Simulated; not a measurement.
Problem. Rn9+, configuration [Xe] 4f14 5d9. All-electron calculation, Dirac Kohn-Sham, PBE, spin-unpolarised, spherical densities, finite nucleus; open shells fill j = l - 1/2 first; Fermi nuclear charge, rms radius 5.6915 fm. Program: a radial shooting solver on a logarithmic mesh with Libxc functionals.

Spin-orbit splittings of the eigenvalues, e(l+1/2) - e(l-1/2), with zeta = 2 splitting/(2l+1) and mean radii in bohr:

| shell | occ. | splitting (eV) | zeta (eV) | <r> j=l-1/2 | <r> j=l+1/2 |
|---|---|---|---|---|---|
| 2p | 6 | 2751 | 1834 | 0.05102 | 0.06045 |
| 3p | 6 | 622.2 | 414.8 | 0.1532 | 0.1703 |
| 3d | 10 | 130.3 | 52.11 | 0.1475 | 0.1526 |
| 4p | 6 | 156.5 | 104.3 | 0.3562 | 0.3913 |
| 4d | 10 | 29.19 | 11.68 | 0.3920 | 0.4030 |
| 4f | 14 | ? | ? | 0.4033 | 0.4091 |
| 5p | 6 | 33.64 | 22.43 | 0.8028 | 0.8804 |
| 5d | 9 | 4.941 | 1.977 | 1.005 | 1.031 |

Estimate the 4f splitting.

Solution. 7.071 eV (zeta = 2.020 eV).

The calculation behind this took 0.16 s (wall time) on one thread (processor not recorded).
